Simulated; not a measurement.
Ideal-gas functions of `S[CH]([GaH2])[SeH]` at 800 K and 1 bar, from a frequency run at PBE0-D4/def2-TZVP.

Molar mass 197.8 g/mol, point group C1 (symmetry number 1), electronic degeneracy 1, moments of inertia 155.683, 483.257, 611.435 u Å². Harmonic wavenumbers (cm⁻¹, unscaled): 104, 133, 189, 213, 282, 370, 395, 541, 585, 606, 703, 756, 833, 872, 1020, 1208, 1979, 2002, 2420, 2708, 3145.

Use S(trans) = R[1.5 ln M + 2.5 ln T − 1.1517]; rotational temperatures θ = 24.2544 K / I; S(rot) = R[ln(√π/σ · √(T³/θAθBθC)) + 1.5]; for each mode x = 1.438777 ν̃/T, S = R[x/(eˣ − 1) − ln(1 − e⁻ˣ)] and H = RT x/(eˣ − 1); 1 cm⁻¹ = 0.0119627 kJ/mol; R = 8.31446 J/(mol·K).

By hand: the entropy, in J/(mol·K).

Translation 195.3. Rotation: θ = 0.1558, 0.0502, 0.0397 K, giving 134.2. Vibration, mode by mode: 22.27, 20.23, 17.33, 16.34, 14.05, 11.85, 11.33, 8.86, 8.27, 8.00, 6.90, 6.37, 5.69, 5.38, 4.35, 3.33, 1.11, 1.07, 0.58, 0.38, 0.19, in all 173.9. Electronic 0.0. Sum 503.4 J/(mol·K).

By hand: H − E and G − E in kJ/mol, counted from the electronic energy.

Zero-point energy ½ × 21064 × 0.0119627 = 126.0; thermal vibration 67.0; translation, rotation and pV give 4 RT = 26.6. H − E = 219.6 kJ/mol, and G − E = 219.6 − 800 × 503.4/1000 = -183.1 kJ/mol.

Vibration gives 35 % of the entropy, 42.5 J/(mol·K) of it from the modes under 150 cm⁻¹: soft modes count most, and the harmonic formula is weakest for them. The sum counts one conformer and one mirror image; others add a mixing term.

Wall-clock times of runs on this molecule (9 atoms): PBE0-D4/def2-TZVP relaxation, 48 s; PBE0-D4/def2-TZVP vibrational analysis, 3.4 min. They ran on 4 threads of Arm Neoverse V1. The hosts were shared, and the program was a development build.
